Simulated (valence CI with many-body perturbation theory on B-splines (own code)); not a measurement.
**Db XCI: calculated level list**

Level of theory: configuration interaction combined with many-body perturbation theory (CI+MBPT): five valence electrons over a frozen Dirac-Fock core [Ne], a basis of 11 s, 11 p, 10 d, 8 f, 5 g, 2 h functions for each j, with the one-electron correlation potential Σ1, the two-electron term Σ2, the three-electron term Σ3, Breit, model QED; selected CI, second order for the rest, scaled by the run's own slope (own B-spline code, finite nucleus).

The last digits are not significant, and no measured levels were compared; by estimate large intervals hold to a few tenths of a per cent, small ones and those within an open d or f shell to about a per cent. Among the levels kept, up to 3800 cm⁻¹ of a level comes from second order outside the variational space, and about a tenth of that is noise between levels of different J, which matters for small intervals.

Levels 91 to 135 of 177, with energies above the lowest level, (3s^2 3p1/2^2 3p3/2) J=3/2. "Leading %" is the weight of the configuration and term that name the level; weights of strongly mixed levels are sums over their largest components and can fall short. In the jj column 3d3/2^4 stands for four electrons in 3d with j = 3/2.

```csv
No.,Configuration,Term,J,E (× 10³ cm⁻¹),Leading %,g,Leading jj,Second component
91,3s.3p3.3d,4D°,5/2,39003,23,1.232,3s 3p1/2 3p3/2^2 3d3/2 (94 %),17 % 3s.3p3.3d 4P°
92,3s.3p3.3d,4F°,3/2,39130,37,0.810,3s 3p1/2 3p3/2^2 3d3/2 (92 %),16 % 3s.3p3.3d 2D°
93,3s.3p3.3d,2G°,7/2,39163,53,1.057,3s 3p1/2 3p3/2^2 3d3/2 (97 %),14 % 3s.3p3.3d 4D°
94,3s.3p3.3d,2F°,5/2,39179,28,1.049,3s 3p1/2 3p3/2^2 3d3/2 (99 %),19 % 3s.3p3.3d 2D°
95,3s.3p3.3d,4P°,3/2,39188,27,1.375,3s 3p1/2 3p3/2^2 3d3/2 (84 %),15 % 3s.3p3.3d 4S°
96,3s.3p3.3d,2F°,5/2,39206,33,1.003,3s 3p1/2 3p3/2^2 3d3/2 (92 %),21 % 3s.3p3.3d 2D°
97,3s.3p3.3d,2D°,5/2,39393,12,1.002,3s 3p1/2 3p3/2^2 3d3/2 (66 %),10 % 3s.3p3.3d 4D°
98,3s.3p3.3d,2P°,3/2,39453,14,1.190,3s 3p1/2 3p3/2^2 3d3/2 (70 %),11 % 3s.3p3.3d 4D°
99,3s2.3p2.3d,2F,7/2,39488,50,1.225,3s^2 3p3/2^2 3d5/2 (99 %),39 % 3s2.3p2.3d 4D
100,3s2.3p2.3d,4F,9/2,39502,65,1.229,3s^2 3p3/2^2 3d5/2 (99 %),34 % 3s2.3p2.3d 2G
101,3s.3p3.3d,4D°,1/2,39503,49,0.353,3s 3p1/2 3p3/2^2 3d3/2 (89 %),23 % 3s.3p3.3d 2P°
102,3p5,2P°,3/2,39518,18,1.038,3s^2 3p3/2 3d3/2^2 (41 %),12 % 3s2.3p.3d2 4D°
103,3s.3p3.3d,2P°,1/2,39560,32,1.150,3s 3p1/2 3p3/2^2 3d3/2 (85 %),16 % 3s.3p3.3d 2S°
104,3s2.3p2.3d,2P,1/2,39649,64,1.049,3s^2 3p3/2^2 3d5/2 (99 %),22 % 3s2.3p2.3d 2S
105,3s2.3p.3d2,2G°,7/2,39787,29,1.009,3s^2 3p3/2 3d3/2^2 (80 %),22 % 3s2.3p.3d2 2F°
106,3s2.3p2.3d,2D,5/2,39885,73,1.185,3s^2 3p3/2^2 3d5/2 (99 %),18 % 3s2.3p2.3d 4D
107,3s2.3p.3d2,4F°,5/2,39955,16,0.995,3s^2 3p3/2 3d3/2^2 (51 %),15 % 3s.3p3.3d 2F°
108,3s2.3p.3d2,4D°,1/2,39984,36,0.525,3s^2 3p3/2 3d3/2^2 (51 %),14 % 3s2.3p.3d2 2P°
109,3s2.3p2.3d,2P,3/2,40000,46,1.189,3s^2 3p3/2^2 3d5/2 (98 %),24 % 3s2.3p2.3d 2D
110,3s2.3p.3d2,4D°,3/2,40046,11,1.078,3s^2 3p3/2 3d3/2^2 (55 %),11 % 3s2.3p.3d2 4F°
111,3s2.3p2.3d,2D,5/2,40059,51,1.190,3s^2 3p3/2^2 3d5/2 (98 %),23 % 3s2.3p2.3d 4P
112,3s2.3p.3d2,2P°,3/2,40250,18,1.240,3s^2 3p3/2 3d3/2^2 (52 %),15 % 3s.3p3.3d 2D°
113,3s.3p2.3d2,6F,3/2,41181,17,0.890,3s 3p1/2 3p3/2 3d3/2^2 (78 %),15 % 3s.3p2.3d2 4D
114,3s.3p2.3d2,6F,1/2,41298,48,-0.061,3s 3p1/2 3p3/2 3d3/2^2 (94 %),32 % 3s.3p2.3d2 4D
115,3s.3p2.3d2,6G,5/2,41340,23,0.989,3s 3p1/2 3p3/2 3d3/2^2 (90 %),12 % 3s.3p2.3d2 4F
116,3s.3p2.3d2,4G,7/2,41496,23,1.016,3s 3p1/2 3p3/2 3d3/2^2 (98 %),19 % 3s.3p2.3d2 6G
117,3s.3p3.3d,6D°,9/2,41612,45,1.345,3s 3p1/2 3p3/2^2 3d5/2 (96 %),25 % 3s.3p3.3d 4G°
118,3p4.3d,4D,3/2,41618,14,1.083,3s 3p1/2 3p3/2 3d3/2^2 (54 %),10 % 3s.3p2.3d2 6F
119,3s.3p2.3d2,2G,9/2,41660,27,1.078,3s 3p1/2 3p3/2 3d3/2^2 (99 %),19 % 3s.3p2.3d2 2H
120,3s.3p3.3d,4D°,7/2,41663,45,1.358,3s 3p1/2 3p3/2^2 3d5/2 (95 %),25 % 3s.3p3.3d 6D°
121,3p4.3d,2F,7/2,41674,22,1.064,3p1/2^2 3p3/2^2 3d3/2 (64 %),19 % 3p4.3d 2G
122,3p4.3d,4P,1/2,41704,34,1.627,3p1/2^2 3p3/2^2 3d3/2 (64 %),14 % 3p4.3d 2P
123,3p4.3d,4D,5/2,41771,22,1.060,3p1/2^2 3p3/2^2 3d3/2 (69 %),17 % 3p4.3d 2F
124,3p4.3d,2D,3/2,41841,19,0.854,3s 3p1/2 3p3/2 3d3/2^2 (65 %),16 % 3s.3p2.3d2 4F
125,3s.3p3.3d,4G°,11/2,41912,97,1.240,3s 3p1/2 3p3/2^2 3d5/2 (97 %),
126,3s.3p3.3d,4F°,9/2,41934,60,1.234,3s 3p1/2 3p3/2^2 3d5/2 (96 %),29 % 3s.3p3.3d 2G°
127,3s.3p3.3d,4D°,1/2,41945,40,0.955,3s 3p1/2 3p3/2^2 3d5/2 (89 %),22 % 3s.3p3.3d 2P°
128,3s.3p2.3d2,4P,3/2,41996,15,1.191,3s 3p1/2 3p3/2 3d3/2^2 (82 %),11 % 3s.3p2.3d2 6D
129,3s.3p2.3d2,4G,5/2,41998,26,0.922,3s 3p1/2 3p3/2 3d3/2^2 (94 %),20 % 3s.3p2.3d2 2F
130,3s.3p2.3d2,2G,7/2,42059,26,0.947,3s 3p1/2 3p3/2 3d3/2^2 (95 %),23 % 3s.3p2.3d2 4H
131,3s.3p3.3d,4D°,5/2,42104,35,1.338,3s 3p1/2 3p3/2^2 3d5/2 (91 %),24 % 3s.3p3.3d 4P°
132,3s.3p2.3d2,4D,5/2,42111,18,1.158,3s 3p1/2 3p3/2 3d3/2^2 (98 %),11 % 3s.3p2.3d2 6D
133,3p4.3d,2D,3/2,42124,20,1.082,3s 3p1/2 3p3/2 3d3/2^2 (62 %),7 % 3s.3p2.3d2 4P
134,3s.3p2.3d2,4D,3/2,42143,12,1.217,3s 3p1/2 3p3/2 3d3/2^2 (80 %),12 % 3s.3p2.3d2 6D
135,3s.3p3.3d,4D°,3/2,42189,35,1.202,3s 3p1/2 3p3/2^2 3d5/2 (96 %),22 % 3s.3p3.3d 2D°
```

Where two levels of one J and parity lie close, their mixing, g and order are uncertain.

The calculation behind this took 2 min of wall time on one thread of Arm Neoverse V2. The host was shared, so the time is rough.
